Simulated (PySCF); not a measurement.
## What settings do to a single point of Pb(CCH)2

The sound run of Pb(CCH)2 (singlet) uses PySCF 2.14.0, RKS r2SCAN, Pb def2-SVP with ECP60, C def2-SVP, H def2-SVP; non-relativistic Hamiltonian with scalar-relativistic core potentials where named; density fitting; no spin-orbit coupling, grid (50, 194), threshold 1e-8 Eh and 55 cycles, at the relaxed geometry:

```xyz
7

Pb    0.0000    0.0000   -0.9041
C     1.6433    0.0000    0.6330
C     2.6509    0.0000    1.3359
H     3.5153    0.0000    1.9780
C    -1.6433    0.0000    0.6330
C    -2.6509    0.0000    1.3359
H    -3.5153    0.0000    1.9780
```

There Pb1 has a Mulliken charge of 0.65 e and the dipole about the centre of mass is 1.79 D. Each run below changes one thing and starts from free metal ions and neutral atoms unless it says otherwise; with 55 cycles, smearing, a level shift and second-order steps follow where DIIS fails, and their cycles count. Energy shifts count from the sound run.

```
                                change    outcome  cycles  energy shift (eV)  largest force component (eV/Å)  charge on Pb1 (e)  dipole about the centre of mass (D)
H7 put 1.1 Å from Pb1, limit 61 cycles  converged      14              13.39                           32.47               0.95                                 6.95
                         grid (30, 86)  converged      11             0.0999                            0.08               0.65                                 1.79
                       threshold 0.001  converged       7             0.0221                            0.27               0.64                                 1.53
```

Question: How does the run with this change end: start from the bare core Hamiltonian, limit 56 cycles?

Answer: outcome converged, cycles 13, energy shift (eV) 0.0000, largest force component (eV/Å) 0.00, charge on Pb1 (e) 0.65, dipole about the centre of mass (D) 1.79.

Unsound on purpose, so not properties of the compound: H7 put 1.1 Å from Pb1, limit 61 cycles.

Forces carry noise of the integration grid, about 0.01 to 0.03 eV/Å.

No frequency check is given that shows the relaxed geometry to be a minimum.

Cost: 6 timed runs behind this (inputs of 7 atoms) took 6.8 s to 2.9 min of wall time each (median 13 s), on 2 threads of AMD EPYC (Zen 3). The hosts were shared with other jobs.
